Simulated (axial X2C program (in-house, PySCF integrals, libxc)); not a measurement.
# Testing model relations on RaO

A bond curve at the PBE0 level, two-component, was computed with an in-house relativistic program for diatomic molecules (basis Ra dyall-v3z [15s17p11d7f], O dyall-v3z [6s5p2d1f] (cores contracted in-house)) for the state Ω = 0 (closed shell). Its fit gives Re = 2.0214 Å, ωe = 656.8 cm⁻¹, ωexe = 2.03 cm⁻¹ and αe = 1.258e-03 cm⁻¹; the masses are 226.0254 and 15.9949 u. Two-component means X2C with spin–orbit coupling and atomic mean-field Coulomb and Gaunt terms.

(1) Find the reduced mass, Be and the force constant.

(2) Estimate De from a Morse curve and compare with the computed well depth of 4.530 eV to Ra + O.

(3) Give B0, the J = 1←0 line in GHz and the most populated J at 300 K (kT = 208.5 cm⁻¹).

(4) Where do the fundamental and the first overtone lie?

(5) The dipole moment p changes by 8.16 D/Å at Re. What harmonic infrared intensity follows?

Occupations by symmetry block were frozen at the best pattern of an incomplete PBE0 search. Dissociation energies refer to the lowest single-determinant-based atoms at the same level and basis. The 2c atoms are single determinants rather than J levels; their spin–orbit lowering is only partly caught, and De is too large by that part. This holds for PBE0. Without a current term, density functionals place determinants with orbital angular momentum somewhat too high.

Results:

(1) From the PBE0 values: μ = 14.9378 u. Be = 16.8576/(μ Re²) = 0.2762 cm⁻¹. k = 5.8918×10⁻⁷ μ ωe² = 3.8 mdyn/Å.

(2) De(Morse) = ωe²/(4ωexe) = 6.587 eV against 4.530 eV computed, a ratio of 1.45. The extrapolation overshoots: the well softens faster than a Morse curve, or the lowest atomic limit lies below the one to which the curve heads.

(3) B0 = Be − αe/2 = 0.2756 cm⁻¹; 2B0 = 16.52 GHz; J(max) ≈ √(kT/2B0) − 1/2 = 19.0, so J = 19.

(4) ν(1←0) = ωe − 2ωexe = 652.7 cm⁻¹; ν(2←0) = 2ωe − 6ωexe = 1301.4 cm⁻¹.

(5) I = 42.256 × (dp/dR)²/μ = 190 km/mol.

The run behind this (2 atoms in its input) took 16 s of wall time on one thread of Arm Neoverse N1. The host was shared with other jobs.
